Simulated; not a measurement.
Q: Coulomb parameter of the 5f shell of the plutonium ion Pu2+ in the model configuration [Rn] 5f5 7p1, as a second difference U = [E(n + 0.25) + E(n - 0.25) - 2 E(n)] / (0.25)^2 with all orbitals relaxed. "Bare": the charge of the atom changes with n. "Screened": the 7p shell takes up the change at fixed total charge, which measures U(5f,5f) + U(7p,7p) - 2 U(5f,7p). Method: scalar-relativistic Kohn-Sham, PBE, spin-unpolarised, spherical densities, point nucleus; computed with a radial shooting solver on a logarithmic mesh with Libxc functionals. Estimate both.

A: U(bare) = 13.051 eV, U(screened by 7p) = 4.882 eV, against the Slater integral F0(5f,5f) = 19.100 eV with frozen orbitals.

Cost: 5 timed runs behind this took 0.25 to 0.28 s of wall time each (median 0.26 s), on one thread (processor not recorded).
